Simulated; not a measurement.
All-electron atom: Au IV in [Xe] 4f14 5d8 (the NIST ground configuration).

All-electron calculation, Dirac Kohn-Sham, RPBE, spin-unpolarised, spherical densities, finite nucleus; open shells fill j = l - 1/2 first; Fermi nuclear charge, rms radius 5.4371 fm. Program: a radial shooting solver on a logarithmic mesh with Libxc functionals.

Energy parts (eV):
part                       energy
total                  -518160.01
kinetic                 594887.35
electron-nucleus      -1302068.32
Hartree                 198948.53
exchange-correlation     -9927.57

Orbitals (lengths in bohr, moments of r in powers of bohr):
orbital	occ.	eigenvalue (eV)	<r^2>	<r^4>
1s1/2	2	-80648.59	0.0003934	4.251e-07
2s1/2	2	-14249.09	0.005939	0.00006191
2p1/2	2	-13668.69	0.004202	0.00003678
2p3/2	4	-11833.36	0.005390	0.00005699
3s1/2	2	-3390.595	0.03857	0.002251
3p1/2	2	-3128.849	0.03516	0.001963
3p3/2	4	-2723.830	0.04158	0.002710
3d3/2	4	-2288.181	0.03190	0.001798
3d5/2	6	-2201.124	0.03364	0.001982
4s1/2	2	-764.2997	0.1871	0.05062
4p1/2	2	-652.4897	0.1909	0.05405
4p3/2	4	-555.3881	0.2235	0.07397
4d3/2	4	-372.1988	0.2362	0.08861
4d5/2	6	-354.1101	0.2478	0.09748
5s1/2	2	-143.9506	0.9606	1.336
4f5/2	6	-119.2278	0.2968	0.1806
4f7/2	8	-115.4141	0.3053	0.1915
5p1/2	2	-107.5635	1.123	1.883
5p3/2	4	-90.8599	1.344	2.705
5d3/2	4	-41.5191	2.300	8.894
5d5/2	4	-39.6739	2.449	10.10

The highest occupied level is 5d5/2 at -39.674 eV. The density falls to 0.001 e/bohr^3 at r = 3.30 bohr. Summed over all electrons, <r^2> = 37.53 bohr^2, which gives a Langevin (diamagnetic) susceptibility term of -29.7 x 10^-6 cm^3/mol. The electron density at the nucleus is 2.145e+06 e/bohr^3.

The run behind this took 0.15 s of wall time on one thread of Intel Xeon Platinum 8559C. The host was shared with other jobs, which can slow a run.
